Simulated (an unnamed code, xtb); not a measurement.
**Two structures of CH3ClO3W**

Structure a is a triplet given by its coordinates and structure b is the triplet with the links of `C[O][W](=[O])(=[O])[Cl]`. Both are isolated molecules in the gas phase, relaxed with PBE0-D4/def2-SVP; the shapes shown needn't be the lowest conformers.

a (Å):

```csv
atom,x (Å),y (Å),z (Å)
C,0.3497,-0.9764,1.8466
Cl,-0.2625,2.7770,-0.3930
O,-0.2202,-0.2068,0.9550
O,-1.7452,0.0510,-1.5353
O,0.9969,0.5785,-2.0777
W,-0.2867,0.5020,-0.8074
H,-0.2971,-1.4617,2.5824
H,0.7204,-0.9184,-1.1990
H,1.4377,-1.0963,1.8406
```

Close contacts (Å): C1–O3 1.31, Cl2–W6 2.31, O3–W6 1.90, O4–W6 1.69, O5–W6 1.81, C1–H7 1.09, C1–H9 1.09, W6–H8 1.78.

b (Å):

```yaml
atoms:
  - { symbol: C, position_ang: [0.1900, -0.7516, 1.2443] }
  - { symbol: Cl, position_ang: [-0.4291, 2.3762, 0.6792] }
  - { symbol: O, position_ang: [0.8586, 0.2652, 0.5817] }
  - { symbol: O, position_ang: [-0.7229, 0.4663, -2.2701] }
  - { symbol: O, position_ang: [1.7533, 1.8537, -2.1136] }
  - { symbol: W, position_ang: [0.4240, 1.2167, -1.2492] }
  - { symbol: H, position_ang: [-0.8667, -0.8453, 0.9460] }
  - { symbol: H, position_ang: [0.7109, -1.6901, 0.9594] }
  - { symbol: H, position_ang: [0.2884, -0.6296, 2.3337] }
```

Q: Estimate which is lower in electronic energy at CCSD(T)/def2-SVP, and by roughly how much.

A: The CCSD(T)/def2-SVP calculation puts structure b lower, by 0.972 eV.

How the difference moves with the method:

```csv
level,geometry,E(b) − E(a) (eV),departure from the last row (eV),"job, with rough time for the two"
PBE0-D4/def2-SVP,PBE0-D4/def2-SVP,−0.886,+0.086,"optimisation, 7.9 min"
HF/def2-SVP,PBE0-D4/def2-SVP,−1.407,−0.435,part of the CCSD(T) run
MP2/def2-SVP,PBE0-D4/def2-SVP,−0.955,+0.016,part of the CCSD(T) run
CCSD(T)/def2-SVP,PBE0-D4/def2-SVP,−0.972,,"single point, 7.7 min"
```

None of the levels shown reverses the order. The largest departure from CCSD(T)/def2-SVP is that of HF/def2-SVP, 0.435 eV. At CCSD(T)/def2-SVP a singlet with the links of b lies below this triplet. Levels run at GFN2-xTB geometries aren't shown. The triplet state of a needn't be its ground state.

With thermal terms from frequencies at re-optimised GFN2-xTB minima (ideal gas, soft modes damped towards free rotors, one conformer each, 298.15 K, 1 atm): on the last row, ΔE + ΔZPE = −0.811, ΔH = −0.817, ΔG = −0.816 eV.

Open shells are spin-unrestricted. The correlated steps freeze 9 core orbitals. Atoms past krypton carry core potentials in the def2 sets and no spin–orbit term is included. Codes used: unnamed code, xtb 6.7.1; the last row on 2 threads of Arm Neoverse V2 on a shared host.
